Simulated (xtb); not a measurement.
HO₄Re, singlet, at a GFN2-xTB geometry (such geometries of metal compounds can be far from the true shape).

Input for xtb:
```
$ xtb mol.xyz --gfn 1 --ohess --json

# file mol.xyz
6

Re     0.00720066    -0.00566485    -0.00452696
O      0.99984338     0.87729986    -1.01190406
O      1.02680502    -0.75889430     1.07844451
O     -0.61787859    -1.22670310    -0.95221699
O     -1.23740653     0.97348381     0.77794252
H     -1.91095539     1.50337347     1.20139455
```

Question: What does this run give for the zero-point energy, harmonic frequencies (imaginary ones negative), HOMO-LUMO gap?

Answer: 
```
Item                                                                                                          Result
----------------------------------------------  --------------------------------------------------------------------
zero-point energy                                                                                      12.6 kcal/mol
harmonic frequencies (imaginary ones negative)  -128, -128, 223, 223, 264, 290, 290, 760, 964, 1003, 1003, 3788 cm⁻¹
HOMO-LUMO gap                                                                                                4.29 eV
```

The two imaginary modes show that the optimisation stopped at a saddle point with a linear Re–O–H, not at a minimum. The zero-point energy leaves these two modes out.
